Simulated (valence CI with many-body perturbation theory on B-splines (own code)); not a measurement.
The numbers below are computed, except where a source is named.
## Mt6+: input, log and results

Method: configuration interaction combined with many-body perturbation theory (CI+MBPT): three valence electrons over a frozen Dirac-Fock core [Rn] 5f14, a basis of 8 s, 7 p, 6 d, 6 f, 2 g functions for each j, with the one-electron correlation potential Σ1 (screened to all orders), the two-electron term Σ2, the three-electron term Σ3, Breit, model QED; selected single and double excitations, second order for the rest, scaled by the run's own slope (own B-spline code, finite nucleus).

Command, and the settings that its task file holds:

```sh
python run_cv.py task.json out
```

```
atom Mt  Z=109  mass_number=277  rms_radius_fm=6.0196
core [Rn] 5f14
valence 6d3
avg = 1
basis = S
breit = 1
cap = 10000
capref = 1200
cscale = 1
de = 0.0
dress = 0
eps = 2e-08
extrap = 1
h = 0.27
hh = 1
l2 = 3
lcore = 6
maxit = 60
n2 = 5
natural = 1
nlev = 21
nno = [5, 4, 4, 4, 2]
nroot = 26
nsp = [3, 3, 2, 2, 0]
pt2 = 1
qed = 1
rpa = 1
s1 = 1
s2 = 1
s3 = 1
screen = 1
tol = 2e-05
whole = 1
```

It took 120 s on 1 thread of Arm Neoverse N1 (shared host).

Log. The first blocks belong to the next ion, which gives the ionisation energy. Fields: 2J, parity (1 odd), roots, reference size, generating configurations, candidates as configurations/state functions, variational space P, stored matrix elements, Davidson steps; e2 is the range of second-order energies in hartree. The first line gives the box (bohr), its intervals, the orbitals and the steps of their self-consistent field. Window is the range of levels sought, series limit the energy at which the first omitted orbital would enter, core excitation an estimate of the first excitation out of the core, left out the lowest levels not solved, and shifts from estimates the range by which levels moved from their first estimate, all in cm⁻¹.

```
rmax 13.7 intervals 62 orbitals 50 references ['6d3', '6d2 7s', '6d 7s2', '6d2 7p', '6d 7s 7p'] scf 6 t 2.3
2J=4 par=0 roots 2 ref 42 generators 8 cand 459/459 P 422/422 nnz 0 it 0
2J=4 par=0 roots 2 ref 42 generators 12 cand 79/79 P 473/473 nnz 0 it 0
   second order: generators 24 cand 28/28 e2 -0.00000 -0.00000
reference levels 433, estimated 32, window 88662 1/cm; series limit 431432, core excitation 325220
2J=3 par=0 roots 7 ref 50 generators 8 cand 618/1212 P 1442/3261 nnz 2.3e+06 it 4
2J=3 par=0 roots 7 ref 50 generators 28 cand 5072/11382 P 2018/4639 nnz 3.3e+06 it 8
   second order: generators 97 cand 5953/13260 e2 -0.00002 -0.00001
2J=5 par=0 roots 7 ref 51 generators 7 cand 821/1813 P 1384/3567 nnz 2.8e+06 it 5
2J=5 par=0 roots 7 ref 51 generators 27 cand 5112/13137 P 2075/5483 nnz 4.7e+06 it 7
   second order: generators 87 cand 6745/17304 e2 -0.00002 -0.00000
2J=7 par=0 roots 5 ref 35 generators 4 cand 658/1463 P 1333/3463 nnz 2.7e+06 it 4
2J=7 par=0 roots 5 ref 35 generators 19 cand 3464/9359 P 1781/4844 nnz 4e+06 it 6
   second order: generators 67 cand 6483/17298 e2 -0.00003 -0.00001
2J=1 par=0 roots 4 ref 31 generators 5 cand 430/609 P 1228/1903 nnz 0 it 4
2J=1 par=0 roots 4 ref 31 generators 21 cand 2927/4489 P 1938/2991 nnz 1.3e+06 it 7
   second order: generators 82 cand 5175/7911 e2 -0.00002 -0.00001
2J=9 par=0 roots 4 ref 22 generators 5 cand 295/608 P 1211/2802 nnz 1.8e+06 it 3
2J=9 par=0 roots 4 ref 22 generators 16 cand 3579/10007 P 1501/3654 nnz 2.5e+06 it 5
   second order: generators 64 cand 5615/14607 e2 -0.00002 -0.00001
2J=11 par=0 roots 1 ref 7 generators 1 cand 334/658 P 560/1288 nnz 0 it 0
2J=11 par=0 roots 1 ref 7 generators 5 cand 2312/5982 P 819/2010 nnz 0 it 5
   second order: generators 23 cand 4150/9877 e2 -0.00002 -0.00002
left out: unestimated 128278, estimated 103833, shifts from estimates -28 to 2
operators 16.9
```

The Davidson iterations converged.

No measured spectrum was set against this ion. As an estimate, terms of the open shell hold to 2 to 4 % of their energy, and close levels can change places; different configurations can be misplaced against each other by 1,000 to 8,000 cm⁻¹. Only levels of the ground parity were solved; by the run's estimate the other parity begins above the list, which can be wrong where configurations are misplaced. The start configuration was taken from a lighter ion of the sequence.

```
Valence energy                            : -10.54972 hartree
Ionisation energy                         : 80.798 eV
Reference configurations for the orbitals : 6d3, 6d2 7s, 6d 7s2, 6d2 7p, 6d 7s 7p
Radial orbitals                           : 50
Box radius                                : 13.7 bohr
Largest variational space                 : 5483
Lowest levels                             : (6d3/2^3) J=3/2 0.0000, (6d3/2^2 6d5/2) J=5/2 [a] 2.319, (6d3/2^2 6d5/2) J=3/2 2.962, (6d3/2^2 6d5/2) J=7/2 3.256, (6d3/2^2 6d5/2) J=1/2 3.384, (6d3/2^2 6d5/2) J=9/2 3.479, (6d3/2^2 6d5/2) J=5/2 [b] 5.318, (6d3/2 6d5/2^2) J=7/2 [a] 5.655, (6d3/2 6d5/2^2) J=9/2 6.040, (6d3/2 6d5/2^2) J=3/2 [a] 6.375, (6d3/2 6d5/2^2) J=1/2 6.392, (6d3/2 6d5/2^2) J=11/2 7.091, (6d3/2 6d5/2^2) J=5/2 [a] 7.227, (6d3/2 6d5/2^2) J=5/2 [b] 7.255 eV
```

Levels are named by their leading jj configuration (3d3/2^4 stands for four electrons in 3d with j = 3/2), which in mixed levels can hold well under half, so a name can repeat and another be missing. Letters in brackets count levels of one name in rising energy.
